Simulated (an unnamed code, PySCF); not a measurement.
The PySCF input:
```python
from pyscf import gto, scf, dft

mol = gto.M(
    atom='''
C     0.154408    1.181348   -0.962394
C     0.067786    0.031551    0.151986
C     0.560231   -1.277119   -0.633036
C    -1.434429   -0.178067    0.438282
N     0.711184    0.297127    1.341587
H    -0.425936    0.940500   -1.857763
H    -0.219907    2.112659   -0.538843
H     1.195018    1.332534   -1.251145
H     0.481680   -2.137543    0.030551
H    -0.028041   -1.469941   -1.534839
H     1.606556   -1.160558   -0.917148
H    -1.556650   -1.005022    1.134766
H    -1.840957    0.717309    0.904028
H    -1.995772   -0.392996   -0.474367
H     1.717748    0.436896    1.144629
''',
    basis='sto-3g',
    charge=-1,
    spin=0,
    verbose=3,
)

mf = dft.RKS(mol)
mf.xc = 'bhandhlyp'
mf.grids.atom_grid = (99, 590)
mf.grids.prune = None
mf.kernel()
```

Write the same job for the unnamed code.

This is not unique; one that fits is 
Unnamed-code input:
```yaml
crystal:
  periodic: [false, false, false]
  atoms:
    - {symbol: C, position_ang: [0.15440804, 1.18134810, -0.96239421]}
    - {symbol: C, position_ang: [0.06778633, 0.03155092, 0.15198569]}
    - {symbol: C, position_ang: [0.56023097, -1.27711939, -0.63303642]}
    - {symbol: C, position_ang: [-1.43442923, -0.17806727, 0.43828225]}
    - {symbol: N, position_ang: [0.71118369, 0.29712686, 1.34158682]}
    - {symbol: H, position_ang: [-0.42593634, 0.94049952, -1.85776302]}
    - {symbol: H, position_ang: [-0.21990730, 2.11265907, -0.53884290]}
    - {symbol: H, position_ang: [1.19501760, 1.33253437, -1.25114456]}
    - {symbol: H, position_ang: [0.48167996, -2.13754304, 0.03055132]}
    - {symbol: H, position_ang: [-0.02804130, -1.46994095, -1.53483936]}
    - {symbol: H, position_ang: [1.60655609, -1.16055783, -0.91714815]}
    - {symbol: H, position_ang: [-1.55664959, -1.00502235, 1.13476618]}
    - {symbol: H, position_ang: [-1.84095740, 0.71730888, 0.90402763]}
    - {symbol: H, position_ang: [-1.99577242, -0.39299557, -0.47436745]}
    - {symbol: H, position_ang: [1.71774819, 0.43689573, 1.14462862]}
basis:
  gaussian:
    orbitals: STO-3G
hamiltonian:
  xc: {name: BHLYP}
total_charge: -1
accuracy: high
```

Both were run: PySCF gave -210.237295 Eh and the unnamed code -210.237295 Eh, 0.000 mEh apart.
